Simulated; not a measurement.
Series (H2AlX)3: B3LYP-D4/6-31G single points on relaxed structures, gas phase. Binding counts from free atoms in the multiplicity of their measured ground term, without zero-point energy. The structures are stationary points that may keep the symmetry of their start.

```tsv
species	atoms	state	geometry	HOMO (eV)	LUMO (eV)	gap (eV)	binding per atom (eV)	point group (within 0.1 Å)
(H2Al-mu-OH)3 (Al3O3H9)	15	singlet	PBE-D4/def2-SVP	-7.85	-0.36	7.49	3.24	–
(H2Al-mu-OMe)3 (C3H15Al3O3)	24	singlet	PBE-D4/def2-SVP	-7.50	0.15	7.65	3.55	–
(H2Al-mu-NHMe)3 (C3H18Al3N3)	27	singlet	PBE-D4/def2-SVP	-7.41	0.08	7.49	3.45	–
```

The gap (eV) runs from 7.49 ((H2Al-mu-OH)3) to 7.65 ((H2Al-mu-OMe)3).

Run times: 9 of the runs behind this took 1.4 s to 1.7 min of wall time each (median 12 s), on 4 threads of AMD EPYC 7B13 or Arm Neoverse V2. Shared hosts; development build.
